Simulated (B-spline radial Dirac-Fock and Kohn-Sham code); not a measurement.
# M5 emission of Cm⁺

System: curium as Cm⁺ in the configuration [Rn] 5f6 6d1 7s2 (an excited configuration).

Calculated with an atomic code on a B-spline grid, using independent-particle radiative and Coulomb Auger rates from relativistic LDA hole-state orbitals, with Dirac-Fock energies.

```
 line  multipole  energy (eV)  width (meV)  share (%)
  Mζ1         E1       2798.6         5.78       2.62
  Mα2         E1       3523.9         9.91       4.48
  Mα1         E1       3537.8          194       87.9
M5-O3         E1       3770.7         1.40      0.631
M5-P3         E1       3997.8        0.240      0.109
M5-O6         E1       4012.3        0.460      0.208
M5-O7         E1       4013.8         8.97       4.06
```

The listed lines hold 100.0 % of the radiative rate. The radiative width is 0.221 eV in the length form and 0.222 eV in the velocity form; the two differ because the transition energies are not eigenvalue differences of the potential that gave the orbitals.
